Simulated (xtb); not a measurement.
xtb input (GFN1-xTB):

```bash
xtb mol.xyz --gfn 1 --sp --chrg 0 --uhf 1
```
mol.xyz:
```
4

C     -0.39279785     0.73414642     0.86074703
F     -0.84589899     1.81629201     0.23090234
Br     0.27968122    -0.62004059    -0.25708204
H      0.18103539     0.94991419     1.75526835
```

Output:

```
           -------------------------------------------------
          |                Calculation Setup                |
           -------------------------------------------------

           -------------------------------------------------
          |                 G F N 1 - x T B                 |
           -------------------------------------------------

        Reference                      10.1021/acs.jctc.7b00118
      * Hamiltonian:
        H0-scaling (s, p, d)           1.850000    2.250000    2.000000
        zeta-weighting                 0.000000
      * Dispersion:
        s8                             2.400000
        a1                             0.630000
        a2                             5.000000
        s9                             0.000000
      * Repulsion:
        kExp                           1.500000
        rExp                           1.000000
      * Coulomb:
        alpha                          2.000000
        third order                    atomic
        anisotropic                    false
      * Halogen bond correction:
        rad-scale                      1.300000
        damping                        0.440000

          ...................................................
          :                      SETUP                      :
          :.................................................:
          :  # basis functions                  20          :
          :  # atomic orbitals                  19          :
          :  # shells                            9          :
          :  # electrons                        19          :
          :  # halogen bonds                     0          :
          :  max. iterations                   250          :
          :  Hamiltonian                  GFN1-xTB          :
          :  restarted?                      false          :
          :  GBSA solvation                  false          :
          :  PC potential                    false          :
          :  electronic temp.          300.0000000     K    :
          :  accuracy                    1.0000000          :
          :  -> integral cutoff          0.2500000E+02      :
          :  -> integral neglect         0.1000000E-07      :
          :  -> SCF convergence          0.1000000E-05 Eh   :
          :  -> wf. convergence          0.2000000E-04 e    :
          :  Broyden damping             0.4000000          :
          :  net charge                          0          :
          :  unpaired electrons                  1          :
          ...................................................

 iter      E             dE          RMSdq      gap      omega  full diag
   1    -11.5964957 -0.115965E+02  0.588E+00    2.80       0.0  T
   2    -11.6072256 -0.107299E-01  0.448E+00    3.71       1.0  T
   3    -11.6137579 -0.653231E-02  0.223E+00    2.90       1.0  T
   4    -11.6280730 -0.143152E-01  0.361E-01    3.38       1.0  T
   5    -11.6285303 -0.457219E-03  0.436E-02    3.32       1.1  T
   6    -11.6285348 -0.454779E-05  0.147E-02    3.32       3.4  T
   7    -11.6285352 -0.341097E-06  0.753E-03    3.32       6.6  T
   8    -11.6285353 -0.135890E-06  0.166E-04    3.32     300.4  T
   9    -11.6285353 -0.788347E-10  0.145E-06    3.32   34466.4  T

   *** convergence criteria satisfied after 9 iterations ***

         #    Occupation            Energy/Eh            Energy/eV
      -------------------------------------------------------------
         1        2.0000           -0.8773420             -23.8737
       ...           ...                  ...                  ...
         4        2.0000           -0.6034233             -16.4200
         5        2.0000           -0.5880857             -16.0026
         6        2.0000           -0.5767204             -15.6934
         7        2.0000           -0.5103500             -13.8873
         8        2.0000           -0.4787670             -13.0279
         9        2.0000           -0.4645235             -12.6403
        10        1.0000           -0.3716273             -10.1125 (HOMO)
        11                         -0.2496070              -6.7922 (LUMO)
        12                         -0.1301016              -3.5402
        13                         -0.1228448              -3.3428
        14                         -0.1202060              -3.2710
        15                         -0.1089298              -2.9641
       ...                                ...                  ...
        19                          0.3268719               8.8946
      -------------------------------------------------------------
                  HL-Gap            0.1220204 Eh            3.3203 eV
             Fermi-level           -0.3643463 Eh           -9.9144 eV

 SCC (total)                   0 d,  0 h,  0 min,  0.004 sec
 SCC setup                      ...        0 min,  0.000 sec (  3.198%)
 Dispersion                     ...        0 min,  0.000 sec (  1.504%)
 classical contributions        ...        0 min,  0.000 sec (  0.948%)
 integral evaluation            ...        0 min,  0.001 sec ( 26.223%)
 iterations                     ...        0 min,  0.001 sec ( 33.484%)
 molecular gradient             ...        0 min,  0.001 sec ( 22.515%)
 printout                       ...        0 min,  0.000 sec (  4.506%)

         :::::::::::::::::::::::::::::::::::::::::::::::::::::
         ::                     SUMMARY                     ::
         :::::::::::::::::::::::::::::::::::::::::::::::::::::
         :: total energy             -11.589807299749 Eh    ::
         :: gradient norm              0.013124390593 Eh/a0 ::
         :: HOMO-LUMO gap              3.320343309404 eV    ::
         ::.................................................::
         :: SCC energy               -11.628535291133 Eh    ::
         :: -> electrostatic           0.013757947952 Eh    ::
         :: repulsion energy           0.039478197622 Eh    ::
         :: dispersion energy         -0.000750206238 Eh    ::
         :: halogen bond corr.         0.000000000000 Eh    ::
         :: add. restraining           0.000000000000 Eh    ::
         :: total charge               0.000000000000 e     ::
         :::::::::::::::::::::::::::::::::::::::::::::::::::::

           -------------------------------------------------
          |                Property Printout                |
           -------------------------------------------------

    * Orbital Energies and Occupations

         #    Occupation            Energy/Eh            Energy/eV
      -------------------------------------------------------------
         1        2.0000           -0.8773420             -23.8737
         2        2.0000           -0.7430761             -20.2201
         3        2.0000           -0.6501102             -17.6904
         4        2.0000           -0.6034233             -16.4200
         5        2.0000           -0.5880857             -16.0026
         6        2.0000           -0.5767204             -15.6934
         7        2.0000           -0.5103500             -13.8873
         8        2.0000           -0.4787670             -13.0279
         9        2.0000           -0.4645235             -12.6403
        10        1.0000           -0.3716273             -10.1125 (HOMO)
        11                         -0.2496070              -6.7922 (LUMO)
        12                         -0.1301016              -3.5402
        13                         -0.1228448              -3.3428
        14                         -0.1202060              -3.2710
        15                         -0.1089298              -2.9641
        16                         -0.0758896              -2.0651
        17                          0.0804451               2.1890
Note: The following floating-point exceptions are signalling: IEEE_DENORMAL
normal termination of xtb
        18                          0.2617615               7.1229
        19                          0.3268719               8.8946
      -------------------------------------------------------------
                  HL-Gap            0.1220204 Eh            3.3203 eV
             Fermi-level           -0.3643463 Eh           -9.9144 eV

  Mulliken/CM5 charges         n(s)   n(p)   n(d)
     1C     0.21643  0.17248   1.103  2.680  0.000
     2F    -0.21467 -0.24115   1.825  5.390  0.000
     3Br   -0.03944 -0.02447   1.946  5.042  0.051
     4H     0.03768  0.09314   0.962  0.000  0.000

Wiberg/Mayer (AO) data.
largest (>0.10) Wiberg bond orders for each atom

 ---------------------------------------------------------------------------
     #   Z sym  total        # sym  WBO       # sym  WBO       # sym  WBO
 ---------------------------------------------------------------------------
     1   6 C    3.308 --     3 Br   1.265     2 F    1.059     4 H    0.983
     2   9 F    1.157 --     1 C    1.059
     3  35 Br   1.352 --     1 C    1.265
     4   1 H    1.019 --     1 C    0.983
 ---------------------------------------------------------------------------

Topologies differ in total number of bonds
Writing topology from bond orders to xtbtopo.mol

 dipole moment from electron density (au)
     X       Y       Z
   0.2765  -0.0781   0.4582  total (Debye):    1.375

           -------------------------------------------------
          | TOTAL ENERGY              -11.589807299749 Eh   |
          | GRADIENT NORM               0.013124390593 Eh/α |
          | HOMO-LUMO GAP               3.320343309404 eV   |
           -------------------------------------------------

------------------------------------------------------------------------
------------------------------------------------------------------------
 total:
 SCF:
```
